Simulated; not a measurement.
Values are calculated unless marked as measured or tabulated.
Ionisation ladder of einsteinium, from Es22+ to Es43+. Each ion is in the ground configuration listed by NIST, and IE = E(next ion) - E(this ion). Code: a radial shooting solver on a logarithmic mesh with Libxc functionals. Model: scalar-relativistic Kohn-Sham, BLYP, spin-polarised, spherical densities, finite nucleus; open shells are filled with parallel spins first (spin-orbit coupling, left out, can overturn this in heavy ions); Fermi nuclear charge, rms radius 5.85 fm (estimated from 0.836 A^(1/3) + 0.57 fm).

| species | configuration | E (hartree) | IE, Delta-SCF (eV) | -e(HOMO) (eV) | HOMO | <r> HOMO (bohr) | IE, NIST (eV) | kind | error (eV) |
|---|---|---|---|---|---|---|---|---|---|
| Es22+ | [Xe] 4f14 5d9 | -33632.2002 | 614.01 | 598.71 | 5d down | 0.694 | 606 | theory | +8.0 |
| Es23+ | [Xe] 4f14 5d8 | -33609.6356 | 645.71 | 630.29 | 5d down | 0.688 | 638 | theory | +7.7 |
| Es24+ | [Xe] 4f14 5d7 | -33585.9060 | 677.69 | 662.14 | 5d down | 0.682 | 672 | theory | +5.7 |
| Es25+ | [Xe] 4f14 5d6 | -33561.0015 | 709.92 | 694.27 | 5d down | 0.676 | 705 | theory | +4.9 |
| Es26+ | [Xe] 4f14 5d5 | -33534.9123 | 751.14 | 734.98 | 5d up | 0.670 | 738 | theory | +13.1 |
| Es27+ | [Xe] 4f14 5d4 | -33507.3082 | 784.73 | 768.44 | 5d up | 0.665 | 790 | theory | -5.3 |
| Es28+ | [Xe] 4f14 5d3 | -33478.4699 | 818.58 | 802.19 | 5d up | 0.659 | 824 | theory | -5.4 |
| Es29+ | [Xe] 4f14 5d2 | -33448.3877 | 852.64 | 836.17 | 5d up | 0.654 | 861 | theory | -8.4 |
| Es30+ | [Xe] 4f14 5d1 | -33417.0539 | 886.83 | 870.33 | 5d up | 0.649 | 895 | theory | -8.2 |
| Es31+ | [Xe] 4f14 | -33384.4635 | 1085.2 | 1067.7 | 5p | 0.598 | 1060 | theory | +25.2 |
| Es32+ | [Kr] 4d10 4f14 5s2 5p5 | -33344.5841 | 1122.1 | 1104.6 | 5p down | 0.594 | 1100 | theory | +22.1 |
| Es33+ | [Kr] 4d10 4f14 5s2 5p4 | -33303.3482 | 1159.0 | 1141.5 | 5p down | 0.590 | 1140 | theory | +19.0 |
| Es34+ | [Kr] 4d10 4f14 5s2 5p3 | -33260.7553 | 1204.9 | 1186.9 | 5p up | 0.587 | 1180 | theory | +24.9 |
| Es35+ | [Kr] 4d10 4f14 5s2 5p2 | -33216.4767 | 1242.9 | 1225.0 | 5p up | 0.584 | 1310 | theory | -67.1 |
| Es36+ | [Kr] 4d10 4f14 5s2 5p1 | -33170.7995 | 1280.8 | 1263.0 | 5p up | 0.580 | 1360 | theory | -79.2 |
| Es37+ | [Kr] 4d10 4f14 5s2 | -33123.7307 | 1495.9 | 1476.4 | 5s | 0.531 | 1480 | theory | +15.9 |
| Es38+ | [Kr] 4d10 4f14 5s1 | -33068.7588 | 1541.1 | 1521.3 | 5s up | 0.528 | 1530 | theory | +11.1 |
| Es39+ | [Kr] 4d10 4f14 | -33012.1255 | 1833.3 | 1797.9 | 4f | 0.296 | 1690 | theory | +143.3 |
| Es40+ | [Kr] 4d10 4f13 | -32944.7533 | 1906.2 | 1870.3 | 4f down | 0.293 | 1780 | theory | +126.2 |
| Es41+ | [Kr] 4d10 4f12 | -32874.7031 | 1980.0 | 1943.7 | 4f down | 0.291 | 1870 | theory | +110.0 |
| Es42+ | [Kr] 4d10 4f11 | -32801.9395 | 2054.8 | 2018.1 | 4f down | 0.288 | 1950 | theory | +104.8 |
| Es43+ | [Kr] 4d10 4f10 | -32726.4278 | 2130.5 | 2093.3 | 4f down | 0.286 | 2040 | theory | +90.5 |

Reference values: NIST Atomic Spectra Database (exp. = measured, semi-emp. = semi-empirical, theory = theoretical value adopted there). The ionisation energy per charge of the ion left behind rises most, in proportion, at Es31+ ([Xe] 4f14), from 28.607 to 33.912 eV. Open shells are spherical and high-spin; term and fine-structure splittings are not resolved. Spin-orbit splitting is averaged out at the scalar-relativistic level.

Timing: 23 timed runs behind this took 0.29 to 0.37 s of wall time each (median 0.34 s), on one thread (processor not recorded).
